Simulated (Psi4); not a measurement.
H5OSi2, charge +1, singlet, at a GFN2-xTB geometry (a state made from the parent by changing its charge). Base run: BLYP/STO-3G in Psi4.

Geometry (Å):
```xyz
8

Si     1.5995    -0.3777     0.2610
O      0.1124    -0.0280     0.0139
Si    -1.5882     0.3755    -0.2579
H      2.0620    -1.6483    -0.2596
H      2.3825     0.5999     0.9893
H     -1.4578     1.7625    -0.6794
H     -1.9356    -0.5952    -1.2851
H     -2.1089     0.1362     1.0802
```
Charge +1, spin multiplicity 1.
All else is at Psi4's defaults (density fitting; Cartesian or spherical functions as each basis is defined).

Variants of this job, named by their change:

| change | basis functions | E (Eh) | core-seconds (rough) |
|---|---|---|---|
| base | 28 | -649.16355 | 6 |
| basis = 3-21G | 45 | -653.42076 | 8 |
| basis = 6-31G | 45 | -656.79977 | 8 |
| basis = def2-SV(P) | 60 | -656.68469 | 10 |
| basis = 6-31+G* | 75 | -656.90524 | 10 |
| basis = cc-pVDZ | 75 | -656.92304 | 10 |
| basis = def2-SVP | 75 | -656.69421 | 9 |
| basis = cc-pV(D+d)Z | 85 | -656.94292 | 20 |
| basis = aug-cc-pVDZ | 122 | -656.93064 | 20 |
| basis = aug-pcseg-1 | 122 | -656.91319 | 20 |
| basis = def2-TZVP | 135 | -657.00618 | 20 |
| basis = aug-cc-pVTZ | 261 | -657.00375 | 60 |
| basis = cc-pVQZ | 323 | -657.02260 | 60 |

Totals compare only among sets that treat the same electrons; sets with core potentials leave the core out.
